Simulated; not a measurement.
CHN, SMILES `[C-]#[NH+]` (charge 0, multiplicity 1).

Cartesian coordinates (Å):
SMILES: [C-]#[NH+]
```xyz
3

C      1.0484    -0.4248     0.0000
N     -0.0526    -0.0470     0.0000
H     -0.9958     0.2767     0.0000
```
Charge 0, spin multiplicity 1.

Frozen-core energies in cc-pVTZ from the program at a geometry from B3LYP-D3(BJ)/def2-TZVP; the HF reference has <S^2> = 0.00 and the T1 diagnostic is 0.016.

```tsv
level	energy (Ha)
HF	-92.89265
MP2	-93.22468
CCSD	-93.23403
```

Question: Estimate the energies of CCSD(T), CCSDT and CCSDT(Q), and give each level's difference from CCSDT(Q).

Answer: 
| level | energy (Ha) | difference from CCSDT(Q) (mHa) |
|---|---|---|
| MP2 | -93.22468 | 27.74 |
| CCSD | -93.23403 | 18.38 |
| CCSD(T) | -93.25115 | 1.26 |
| CCSDT | -93.25132 | 1.10 |
| CCSDT(Q) | -93.25242 | 0.00 |
